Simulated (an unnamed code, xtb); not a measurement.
One start relaxed at several levels (xtb for GFN2-xTB, else the unnamed code in def2-TZVP; the unnamed code runs restricted): [Cl4HSi2]+ (intended: bonds 4 Cl–Si, 1 H–Si, 1 Si–Si), flat 2D drawing taken as the geometry.

```xyz
7

Cl    -1.5140    -1.3697     1.9798
Si     0.1362    -0.9164     0.8096
Si     0.0268     0.6088    -0.5904
Cl    -0.0826     2.1340    -1.9903
Cl     1.9955     0.2516    -1.1334
Cl    -1.9419     0.9659    -0.0474
H      1.3798    -1.6740     0.9720
```
Charge +1, spin multiplicity 1.

The start has about Cs symmetry, which a relaxation tends to keep; saddle points are then followed down their imaginary modes, and whether a run stops on one can hang on numerical noise. Bonds are judged by distance (1.2 times the sum of covalent radii, 1.32 for bridging hydrogen, 1.5 where pieces are held stiffly; atoms across a flat four-ring of two O, N, S or halogen bridges, and doubly bridged s-block atoms, are not joined).

```csv
level,first stationary point,lowering from it (kcal/mol),final structure,point group,Cl–Si bonds (Å),Si–Si bonds (Å),Si–H bonds (Å),lowest mode (cm⁻¹),"rough cost (core-s, shared machine)"
GFN2-xTB,very flat minimum (lowest mode 9 cm⁻¹; its symmetry is not resolved),0.0,same bonds,C1,1.945 to 2.003,2.425,1.466,9,-
PBE,"saddle of order 2, 132i, 60i cm⁻¹",50.8,Cl[Si@@H]1[Cl+][Si]1(Cl)Cl,C1,1.997 to 2.355,2.289,1.482,57,800
B3LYP (VWN5),"saddle of order 2, 133i, 54i cm⁻¹",50.5,same bonds,[?],[?],[?],[?],6,2000
```

Q: Estimate the withheld B3LYP (VWN5) entries.

A: 
- B3LYP (VWN5), point group: Cs
- B3LYP (VWN5), Cl–Si bonds (Å): 1.981 to 2.019
- B3LYP (VWN5), Si–Si bonds (Å): 2.390
- B3LYP (VWN5), Si–H bonds (Å): 1.478

GFN2-xTB: The run left the plane of its flat start without a push: numerical noise or an electronic solution of lower symmetry broke it.
